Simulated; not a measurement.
`BC(O)=[Se]` + H₂ → `OC=[Se]` + BH₃ at 600 K and 1 bar (hydrogenolysis of a C–B bond).

Isolated molecules relaxed with PBE0-D4/def2-TZVP; ΔE leaves out vibrations. CBS: MP2 limit from def2 TZ/QZ plus the TZ coupled-cluster correction, frozen cores. This one scheme is used for every species. For Se outer-core shells are correlated without core-valence functions, which leaves a few kJ/mol of doubt a bond. Scalar relativity is left out up to krypton. Each species was taken in one conformer, which may not be the lowest. Close contacts that the SMILES don't draw, and that count in the energies: Se···B 2.31 Å in `BC(O)=[Se]`.

```tsv
species	CCSD(T)/CBS energy (Eh)	H − E (kJ/mol)	S (J/(mol·K))
`BC(O)=[Se]`	-2540.48998	153.4	364.2
H₂	-1.17544	43.9	150.8
`OC=[Se]`	-2515.09992	111.3	315.8
BH₃	-26.55200	91.5	217.3
```

H − E and S are ideal-gas, rigid-rotor, harmonic terms from PBE0-D4/def2-TZVP, for one conformer and one mirror image of each species. For small species the MP2-based limit differs from directly extrapolated CCSD(T) by up to some mEh (0.8 for H₂); such offsets cancel only in part. 1 Eh = 2625.50 kJ/mol, R = 8.31446 J/(mol·K).

**Question.** By hand: ΔE, ΔH, ΔS and ΔG.

**Answer.** ΔE = (-2515.09992) + (-26.55200) − (-2540.48998) − (-1.17544) = 0.01350 Eh = 35.4 kJ/mol. Δ(H − E) = 111.3 + 91.5 − 153.4 − 43.9 = 5.5, so ΔH = 40.9 kJ/mol. ΔS = 315.8 + 217.3 − 364.2 − 150.8 = 18.1 J/(mol·K). ΔG = 40.9 − 600 × (18.1)/1000 = 30.0 kJ/mol.

**Question.** By hand: the equilibrium constant, and the temperature at which ΔG would vanish if ΔH and ΔS stayed fixed.

**Answer.** log₁₀ K = −ΔG/(RT ln 10) = -2.6. ΔG = 0 at ΔH/ΔS = 2260 K, though so small a ΔS makes that figure unsure.

ΔH outweighs TΔS. A doubt of 5 kJ/mol in ΔE shifts log₁₀ K by 0.4 here. Other conformers and mirror images would add mixing entropy, several J/(mol·K) or more a flexible species. These are equilibria of isolated gas molecules and say nothing of rates. Largest T1 diagnostic: 0.019 (customary marks: 0.02 for closed shells, 0.045 for open ones).

Wall-clock times of runs on species here (2 to 7 atoms): PBE0-D4/def2-TZVP relaxation (4 runs), 0.15 to 27 s each; PBE0-D4/def2-TZVP vibrational analysis (4 runs), 0.15 s to 1.9 min each. They ran on 2 threads of Arm Neoverse V1 or Arm Neoverse V2 (where recorded). Some hosts were shared, so the times are rough. The program was a development build.
